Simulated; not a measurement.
Reactions of `O[SiH](F)O[SiH2]F`.

Gas-phase electronic energies from the program, PBE0-D4/def2-TZVP geometries. CBS: MP2 limit from def2 TZ/QZ plus the TZ coupled-cluster correction, frozen cores. This one scheme is used for every species. DFT in def2-TZVPP. B3LYP here is the variant with VWN-RPA as its local correlation; programs differ in this. For Ge outer-core shells are correlated without core-valence functions, which leaves a few kJ/mol of doubt a bond. Scalar relativity is left out up to krypton. One conformer a species, not always the lowest.

```
                                                                                 reaction  HF/CBS(def2) (kJ/mol)  B3LYP-D4 (kJ/mol)  CCSD/CBS(def2) (kJ/mol)  CCSD(T)/CBS(def2) (kJ/mol)
                                 `O[SiH](F)O[SiH2]F` + CH₃OH → `CO[SiH](F)O[SiH2]F` + H₂O                      4                 -3                       -3                          -4
`O[SiH](F)O[SiH2]F` + `O[SiH2]N[Si](O)(F)F` → `O[SiH](F)N[Si](O)(F)F` + `O[SiH2]O[SiH2]F`                      0                  2                        1                           1
               `O[SiH](F)O[SiH2]F` + `C[SiH](O)O` → `C[Si@H](O)O[Si@@H](O)F` + `O[SiH2]F`                      2                 -9                       -6                          -8
                              `O[SiH](F)O[SiH2]F` + `C#CO` → `C#CO[SiH2]F` + `O[SiH](O)F`                     29                 24                       23                          22
                                             `O[SiH](F)O[SiH2]F` → `O[Si@H](F)[Si@H](O)F`                    202                163                      174                         169
                 `O[SiH](F)O[SiH2]F` + `[NH2][GeH3]` → `O[SiH](F)[NH][GeH3]` + `O[SiH2]F`                     66                 52                       52                          49
                                            `O[SiH](F)O[SiH2]F` → `O[SiH](O)F` + `F[SiH]`                    344                325                      332                         332
                        `O[SiH](F)O[SiH2]F` + `COB(O)O` → `CO[SiH2]O[SiH](O)F` + `OB(O)F`                     29                 21                       25                          23
                  `O[SiH](F)O[SiH2]F` + `CN[SiH2]O` → `CN([SiH2]O)[SiH](O)F` + `O[SiH2]F`                     84                 58                       61                          56
                                                `O[SiH](F)O[SiH2]F` → `O[SiH2]O[SiH](F)F`                      2                  2                        1                           1
```

Largest T1 diagnostic: 0.015, for `F[SiH]`.

Wall times of runs on species here (3 to 15 atoms): PBE0-D4/def2-TZVPP single point (23 runs), 0.2 to 11 s each on 2 to 4 threads, plus one NVIDIA H100 GPU for 6 of the runs; B3LYP-D4/def2-TZVPP single point (23 runs), 0.25 to 17 s each on 2 to 4 threads, plus one NVIDIA H100 GPU for 6 of the runs; CCSD(T)/def2-TZVPP single point (23 runs), 0.3 s to 5.7 min each on 2 to 4 threads, plus one NVIDIA H100 GPU for 8 of the runs; PBE0-D4/def2-TZVP relaxation (23 runs), 0.8 s to 2.6 min each on 2 to 4 threads, plus one NVIDIA H100 GPU for 7 of the runs; PBE0-D4/def2-TZVP vibrational analysis (16 runs), 0.8 s to 4.3 min each on 2 to 4 threads, plus one NVIDIA H100 GPU for one of the runs. They ran on various AMD EPYC, Arm Neoverse and Intel Xeon processors (where recorded). Some hosts and some GPUs were shared, so the times are rough. The program was a development build.
